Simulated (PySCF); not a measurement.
**A survey of 15N NMR shifts**

- geometry from GFN2-xTB
- σ from GIAO-PBE0/pcSseg-1
- code: PySCF
- no relativistic terms, one computed conformer, one averaged value for each set of equivalent atoms, no solvent

Shieldings were converted by a linear fit to measured shifts: 15N (scatter 6.3 ppm rms vs CH3NO2, solution or neat liquid). Occasional misses reach two or three times the rms, and more in compound classes unlike the fitted ones.

Give the 15N shifts of `FC(F)(F)c1snnc1C1CC1`, `CNP1CCSCC1`, `N#CC[SiH2]N[C@@H]1[C@@H]2C[C@@H]21`, `CN[C@@H]1[SiH2][C@]12C[C@@H]2C#N`.

Answers


```json
{"compound": "[F:1][C:2]([F:3])([F:4])[c:5]1[s:6][n:7][n:8][c:9]1[CH:10]1[CH2:11][CH2:12]1", "environment": "N8: pyridine-type nitrogen of an azole", "δ (ppm)": "39.1"}
{"compound": "[F:1][C:2]([F:3])([F:4])[c:5]1[s:6][n:7][n:8][c:9]1[CH:10]1[CH2:11][CH2:12]1", "environment": "N7: pyridine-type nitrogen of an azole", "δ (ppm)": "32.2"}
{"compound": "CNP1CCSCC1", "environment": "nitrogen bonded to C, P, H", "δ (ppm)": "-355.1"}
{"compound": "[N:1]#[C:2][CH2:3][SiH2:4][NH:5][C@@H:6]1[C@@H:7]2[CH2:8][C@H:9]12", "environment": "N1: nitrile nitrogen", "δ (ppm)": "-122.6"}
{"compound": "[N:1]#[C:2][CH2:3][SiH2:4][NH:5][C@@H:6]1[C@@H:7]2[CH2:8][C@H:9]12", "environment": "N5: nitrogen bonded to C, Si, H", "δ (ppm)": "-372.9"}
{"compound": "[CH3:1][NH:2][C@@H:3]1[SiH2:4][C@:5]12[CH2:6][C@@H:7]2[C:8]#[N:9]", "environment": "N9: nitrile nitrogen", "δ (ppm)": "-122.8"}
{"compound": "[CH3:1][NH:2][C@@H:3]1[SiH2:4][C@:5]12[CH2:6][C@@H:7]2[C:8]#[N:9]", "environment": "N2: amine nitrogen", "δ (ppm)": "-353.2"}
```

Timing: 4 timed runs behind this (PBE0/pcSseg-1 NMR shielding; inputs of 17 to 20 atoms) needed 47 s to 3 min of wall time each, on one thread of Arm Neoverse N1 or Arm Neoverse V1 (where recorded). Some hosts were shared with other jobs.
